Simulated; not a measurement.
Geometry optimisation, RKS PBE/def2-SVP.

input.yaml

```yaml
crystal:
  periodic: [false, false, false]
  atoms:
    - { symbol: Zr, position_ang: [0.0, 0.0, 0.0] }
    - { symbol: Cl, position_ang: [0.0, 0.0, 2.87] }
    - { symbol: Cl, position_ang: [2.3764, 0.0, -0.8392] }
    - { symbol: Cl, position_ang: [-1.1869, 2.0563, -0.8392] }
    - { symbol: O, position_ang: [-0.975, -1.6891, -0.6893] }
    - { symbol: H, position_ang: [-1.4296, -2.1548, 0.0831] }
    - { symbol: "N", position_ang: [1.3164, 1.9852, 0.7915] }
    - { symbol: H, position_ang: [2.1729, 1.8447, 1.3999] }
    - { symbol: Si, position_ang: [0.8002, 3.6657, 0.3207] }
    - { symbol: H, position_ang: [0.2091, 3.6381, -1.014] }
    - { symbol: H, position_ang: [-0.1852, 4.1591, 1.2785] }
    - { symbol: H, position_ang: [1.9619, 4.55, 0.3195] }
    - { symbol: H, position_ang: [0.8964, 1.3518, 2.0511] }
basis:
  gaussian: { orbitals: def2-SVP }
hamiltonian:
  xc: pbe
relax:
  f_tol: 0.15
  max_steps: 25
  restrain:
    - { distance: [0, 6], at: 2.21, k: 30.0 }
    - { distance: [12, 1], at: 1.37, k: 30.0 }
    - { distance: [0, 1], at: 3.72, k: 30.0 }
    - { distance: [12, 6], at: 2.26, k: 30.0 }
```

Launched with:

```bash
$ dft run input.yaml --threads 4 --pin off --max-ram 5120MiB --backend cpu --events-out ev --progress --plain --runs-dir out
```

**Question.** Where does it end, and by what steps?

**Answer.** The run ended unconverged. The restraints hold the end off the free minimum; the threshold counts their pulls, which the force column leaves out. Restrained pairs: Zr1–N7 (2.51 → 2.17 Å), Cl2–H13 (1.82 → 1.36 Å), Zr1–Cl2 (2.87 → 3.73 Å), N7–H13 (1.47 → 2.25 Å). After 24 steps the energy has fallen by 2.826 eV (the restraints' own energy left out); Cl4 moved furthest, 2.19 Å.

```
step  energy less start (eV)  largest force component (eV/Å)  accepted
   0                  0.0000                           3.908       yes
   1                  0.3162                           3.199       yes
   2                  0.2641                           2.977       yes
   3                 -0.6056                           2.088       yes
   4                 -1.5482                           1.199       yes
   5                 -2.0120                           0.930       yes
   6                 -2.2796                           0.971       yes
   7                 -2.4723                           0.963       yes
   8                 -2.5845                           0.986       yes
   9                 -2.6419                           1.051       yes
  10                 -2.6793                           1.183       yes
  11                 -2.6918                           1.092       yes
  12                 -2.7061                           1.085       yes
  13                 -2.7249                           1.181       yes
  14                 -2.7312                           1.274       yes
  15                 -2.7490                           1.173       yes
  16                 -2.7603                           1.139       yes
  17                 -2.7690                           1.119       yes
  18                 -2.7769                           1.075       yes
  19                 -2.7956                           1.110       yes
  20                 -2.7995                           1.147       yes
  21                 -2.7919                           1.058        no
  22                 -2.8137                           1.137       yes
  23                 -2.8202                           1.107       yes
  24                 -2.8257                           1.061       yes
```

```xyz
13
Properties=species:S:1:pos:R:3
Zr 0.303 0.355 -0.759
Cl 0.580 -0.442 2.869
Cl 2.015 -1.225 -1.163
Cl -0.573 1.238 -2.771
O -1.186 -0.348 0.238
H -1.242 -0.674 1.159
N 1.188 1.967 0.388
H 2.210 1.878 0.528
Si 0.593 3.619 0.687
H -0.159 4.135 -0.513
H -0.347 3.659 1.873
H 1.770 4.517 0.970
H 0.806 0.728 2.226
```

Run time: 83 s on 4 threads of Arm Neoverse V2, on a shared host, peak memory 0.27 GiB.
